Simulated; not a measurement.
Program: an electronic-structure code. Geometries: PBE0-D4/def2-TZVP. ΔE: electronic, gas phase. CCSD(T)/CBS is the MP2 limit (def2-TZVPP, def2-QZVPP) plus CCSD(T) − MP2 in def2-TZVPP, frozen cores. Functionals use def2-TZVPP. One conformer a species, not always the lowest.

Consider the formal exchange of groups at the Si–C bond: `C=COC(=O)[SiH3]` + `FBO[SiH3]` → `FBO[SiH2][SiH3]` + `C=COC=O`.

`C=COC(=O)[SiH3]`:

```xyz
12

C     1.116    2.389   -0.524
C     0.188    1.605   -0.006
O     0.281    0.241   -0.152
C    -0.694   -0.532    0.395
O    -1.633   -0.092    0.998
Si   -0.424   -2.408    0.098
H     1.962    1.988   -1.068
H     1.035    3.461   -0.405
H    -0.678    1.944    0.546
H     0.843   -2.660   -0.627
H    -1.586   -2.885   -0.688
H    -0.408   -3.052    1.433
```

`FBO[SiH3]`:

Cartesian coordinates in Å:
```
F 1.719 -1.775 1.186
B 0.620 -1.253 0.663
O 0.674 0.005 0.197
Si -0.429 1.014 -0.515
H -0.372 -1.923 0.627
H 0.083 1.377 -1.856
H -1.742 0.332 -0.632
H -0.552 2.224 0.331
```

`FBO[SiH2][SiH3]`:

Z-matrix (Å, degrees):
```
Si
Si 1 2.344
O 1 1.669 2 113.5
H 1 1.486 2 110.7 3 -119.7
H 1 1.486 2 110.8 3 119.8
H 2 1.486 1 110.9 3 61.0
H 2 1.490 1 107.5 3 179.8
H 2 1.486 1 110.9 3 -61.3
B 3 1.338 1 135.9 2 0.4
F 9 1.334 3 120.2 1 -0.1
H 9 1.194 3 121.5 1 179.9
```

`C=COC=O`:

Cartesian coordinates in Å:
```
C 0.629 1.243 0.079
C 0.023 0.478 -0.814
O -0.547 -0.766 -0.658
C -0.570 -1.432 0.507
O -0.122 -1.076 1.553
H 0.762 0.970 1.113
H 1.006 2.196 -0.268
H -0.097 0.777 -1.848
H -1.084 -2.388 0.336
```

| level | ΔE (eV) |
| --- | --- |
| PBE-D4 | -0.10 |
| PBE0-D4 | -0.11 |
| PBE | -0.08 |
| MP2/CBS(def2) | 0.05 |

Q: What does CCSD(T)/CBS give? (Estimate.)

A: The calculation gave: 0.00 eV. The listed levels differ from it by -0.10, -0.11, -0.08, 0.05 eV.

Largest T1 diagnostic among the species: 0.016.

The D4 term adds −0.05 eV with B3LYP and −0.02 eV with PBE0; it sums over pairs of atoms, weighted by their polarisabilities, and B3LYP, whose exchange is more repulsive, gets the larger term.

B3LYP here is the variant with VWN-RPA as its local correlation; programs differ in this.

CCSD(T)/CBS has its own doubt, a few kJ/mol and more with outer-core shells, so smaller differences from it don't rank the levels.

Wall-clock times of runs on species here (8 to 12 atoms): PBE-D4/def2-TZVPP single point (4 runs), 2.6 to 3.1 s each on 2 to 4 threads; PBE0-D4/def2-TZVPP single point (4 runs), 3 to 3.6 s each on 2 to 4 threads; MP2/def2-QZVPP single point (4 runs), 15 to 32 s each on 2 to 4 threads; PBE0-D4/def2-TZVP relaxation (4 runs), 28 to 32 s each on 2 to 4 threads; PBE0-D4/def2-TZVP vibrational analysis (2 runs), 2.2 to 2.3 min each on 2 threads; CCSD(T)/def2-TZVPP single point (4 runs), 14 s to 5.1 min each on 2 to 4 threads, plus one NVIDIA H100 GPU for one of the runs. They ran on AMD EPYC 7R13 or Arm Neoverse V1 (where recorded). Some hosts and some GPUs were shared, so the times are rough. The program was a development build.
